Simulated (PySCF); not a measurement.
Isomers of C8H11ClSi, mass 170.032 u with the commonest isotopes. Computed with PBE0/pcSseg-1 in PySCF (dipole) on a GFN2-xTB geometry, gas phase. One conformer each, none proved a minimum here; rigid rotors.

Question: Order these by radius of gyration √(Σ m r²/M), largest first.
A. `[CH3:1][CH2:2][C:3]1=[C:4]([Cl:5])[SiH2:6][CH:7]=[CH:8][CH:9]=[CH:10]1` with C1–C2–C3–C4 -105°
B. `[SiH3:1][CH2:2][C@@:3]12[CH:4]=[CH:5][C@@:6]3([Cl:7])[CH2:8][C@@H:9]1[C@@H:10]23` with Si1–C2–C3–C4 -71°, C2–C3–C4–C5 -160°, C4–C5–C6–Cl7 159°, C5–C6–C8–C9 91°, C6–C8–C9–C10 15°
C. `[CH3:1][C:2]#[C:3][CH2:4][C:5]1=[CH:6][CH2:7][SiH2:8][C@H:9]1[Cl:10]` with C3–C4–C5–C6 112°, C5–C6–C7–Si8 6°, C6–C7–Si8–C9 -8°, C7–Si8–C9–Cl10 -108°, C4–C5–C9–Si8 173°
D. `[CH:1]#[C:2][C@@:3]1([CH2:4][Cl:5])[CH:6]=[CH:7][SiH2:8][CH2:9][CH2:10]1` with C2–C3–C4–Cl5 175°, C2–C3–C6–C7 95°, C6–C7–Si8–C9 -2°, C7–Si8–C9–C10 32°, Si8–C9–C10–C3 -63°
E. `[CH2:1]=[C:2]1[CH2:3][SiH2:4][C@H:5]1[C:6]#[C:7][CH2:8][CH2:9][Cl:10]` with C7–C8–C9–Cl10 180°, C1–C2–C3–Si4 165°, C2–C3–Si4–C5 9°, C3–Si4–C5–C6 -127°, C1–C2–C5–Si4 -165°

Answer: E (3.232 Å), C (2.575 Å), B (2.506 Å), D (2.342 Å), A (2.316 Å).

Question: Order these by rotational constant C, smallest first.
A. `[CH3:1][CH2:2][C:3]1=[C:4]([Cl:5])[SiH2:6][CH:7]=[CH:8][CH:9]=[CH:10]1` with C1–C2–C3–C4 -105°
B. `[CH2:1]=[C:2]1[CH2:3][SiH2:4][C@H:5]1[C:6]#[C:7][CH2:8][CH2:9][Cl:10]` with C7–C8–C9–Cl10 180°, C1–C2–C3–Si4 165°, C2–C3–Si4–C5 9°, C3–Si4–C5–C6 -127°, C1–C2–C5–Si4 -165°
C. `[CH3:1][C:2]#[C:3][CH2:4][C:5]1=[CH:6][CH2:7][SiH2:8][C@H:9]1[Cl:10]` with C3–C4–C5–C6 112°, C5–C6–C7–Si8 6°, C6–C7–Si8–C9 -8°, C7–Si8–C9–Cl10 -108°, C4–C5–C9–Si8 173°
D. `[CH:1]#[C:2][C@@:3]1([CH2:4][Cl:5])[CH:6]=[CH:7][SiH2:8][CH2:9][CH2:10]1` with C2–C3–C4–Cl5 175°, C2–C3–C6–C7 95°, C6–C7–Si8–C9 -2°, C7–Si8–C9–C10 32°, Si8–C9–C10–C3 -63°

Answer: B (292.6 MHz), C (509.4 MHz), A (590.8 MHz), D (616.0 MHz).

Question: Order these by rotational constant B, smallest first.
A. `[CH3:1][CH2:2][C:3]1=[C:4]([Cl:5])[SiH2:6][CH:7]=[CH:8][CH:9]=[CH:10]1` with C1–C2–C3–C4 -105°
B. `[CH2:1]=[C:2]1[CH2:3][SiH2:4][C@H:5]1[C:6]#[C:7][CH2:8][CH2:9][Cl:10]` with C7–C8–C9–Cl10 180°, C1–C2–C3–Si4 165°, C2–C3–Si4–C5 9°, C3–Si4–C5–C6 -127°, C1–C2–C5–Si4 -165°
C. `[CH3:1][C:2]#[C:3][CH2:4][C:5]1=[CH:6][CH2:7][SiH2:8][C@H:9]1[Cl:10]` with C3–C4–C5–C6 112°, C5–C6–C7–Si8 6°, C6–C7–Si8–C9 -8°, C7–Si8–C9–Cl10 -108°, C4–C5–C9–Si8 173°
D. `[CH:1]#[C:2][C@@:3]1([CH2:4][Cl:5])[CH:6]=[CH:7][SiH2:8][CH2:9][CH2:10]1` with C2–C3–C4–Cl5 175°, C2–C3–C6–C7 95°, C6–C7–Si8–C9 -2°, C7–Si8–C9–C10 32°, Si8–C9–C10–C3 -63°
E. `[SiH3:1][CH2:2][C@@:3]12[CH:4]=[CH:5][C@@:6]3([Cl:7])[CH2:8][C@@H:9]1[C@@H:10]23` with Si1–C2–C3–C4 -71°, C2–C3–C4–C5 -160°, C4–C5–C6–Cl7 159°, C5–C6–C8–C9 91°, C6–C8–C9–C10 15°

Answer: B (316.4 MHz), E (522.2 MHz), C (572.9 MHz), D (771.9 MHz), A (931.6 MHz).

```
                                     SMILES  point group  Ia (u·Å²)  Ib (u·Å²)  Ic (u·Å²)      κ  μa (D)  μb (D)  μc (D)
                 C#C[C@@]1(CCl)C=C[SiH2]CC1           C1     390.00     654.73     820.39  -0.54    0.57    1.61    0.20
                    CCC1=C(Cl)[SiH2]C=CC=C1           C1     425.75     542.46     855.39   0.14    0.91    1.78    0.03
                   CC#CCC1=CC[SiH2][C@H]1Cl           C1     379.88     882.19     992.15  -0.85    0.64    2.28    0.43
                   C=C1C[SiH2][C@H]1C#CCCCl           C1     228.19    1597.35    1727.07  -0.98    2.88    0.71    0.01
[SiH3]C[C@@]12C=C[C@@]3(Cl)C[C@@H]1[C@@H]23           C1     168.11     967.87     999.68  -0.99    1.82    0.47    0.04
```

Run times: 5 timed runs behind this (PBE0/pcSseg-1 NMR shielding; inputs of 21 atoms) took 97 s to 2.4 min of wall time each (median 1.8 min), on one thread of Arm Neoverse N1 or Intel Xeon at 2.5 GHz. The hosts were shared with other jobs.
